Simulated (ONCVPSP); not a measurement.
Pseudopotential generation for Sn (Z = 50): ONCV, PBE, scalar-relativistic.

Input for ONCVPSP 4.0.1:

```
# ATOM AND REFERENCE CONFIGURATION
# atsym  z   nc   nv     iexc    psfile
  Sn 50.00    8    3        4      upf
#
#   n    l    f
    1    0    2.00
    2    0    2.00
    2    1    6.00
    3    0    2.00
    3    1    6.00
    3    2   10.00
    4    0    2.00
    4    1    6.00
    4    2   10.00
    5    0    2.00
    5    1    2.00
#
# PSEUDOPOTENTIAL AND OPTIMIZATION
# lmax
    3
#
#   l,   rc,      ep,       ncon, nbas, qcut
    0    1.45    0.00    5    8    4.10
    1    2.60    0.00    4    8    3.80
    2    1.45    0.00    5    9    9.90
    3    2.00    0.29    3    7    5.10
#
# LOCAL POTENTIAL
# lloc, lpopt,  rc(5),   dvloc0
    0    5    1.45    0.00
#
# VANDERBILT-KLEINMAN-BYLANDER PROJECTORs
# l, nproj, debl
    0    0    1.40
    1    3    2.90
    2    1    1.80
    3    2    1.00
#
# MODEL CORE CHARGE
# icmod, fcfact, rcfact
    3    4.25    1.75
#
# LOG DERIVATIVE ANALYSIS
# epsh1, epsh2, depsh
   -2.00    5.00    0.02
#
# OUTPUT GRID
# rlmax, drl
    6.00    0.01
#
# TEST CONFIGURATIONS
# ncnf
    4
# nvcnf
#   n    l    f
    3
    4    2   10.00
    5    0    2.00
    5    1    1.00
#
    3
    4    2   10.00
    5    0    2.00
    5    1    0.00
#
    3
    4    2   10.00
    5    0    1.00
    5    1    0.00
#
    3
    4    2   10.00
    5    0    0.00
    5    1    4.00
#
```

Command:

```bash
oncvpsp.x < Sn.dat > Sn.out
```

The program printed (shortened: citation, most of the input echo, consistency checks and plot data are left out):

```
ONCVPSP  (Optimized Norm-Conservinng Vanderbilt PSeudopotential)
scalar-relativistic version 4.0.1

#   n    l    f        energy (Ha)
    1    0    2.00    -1.0662547E+03
    2    0    2.00    -1.6096598E+02
    2    1    6.00    -1.4449653E+02
    3    0    2.00    -3.1062333E+01
    3    1    6.00    -2.5680795E+01
    3    2   10.00    -1.7397997E+01
    4    0    2.00    -4.9218508E+00
    4    1    6.00    -3.2964217E+00
    4    2   10.00    -9.4956597E-01
    5    0    2.00    -3.8767815E-01
    5    1    2.00    -1.3576403E-01

Reference configufation results
  iterations    25
  all-electron total energy (Ha)   -6.17720227D+03

Begin loop to  construct optimized pseudo wave functions
and semi-local pseudopoentials for all angular momenta

Calculating optimized projector #   1

 for l=   0

    Fraction of norm inside rc  0.100874
    Optimizing pswf for qcut=   4.09 a_B^-1,  ecut=   8.38 Ha

optimize: ERROR ps0norm > uunorm, code will stop
```

The run stopped because the continuity conditions at rc already need more norm inside rc than the all-electron wave has, so norm conservation cannot be met.

The run took about 0.25 s on one core of a shared server CPU.
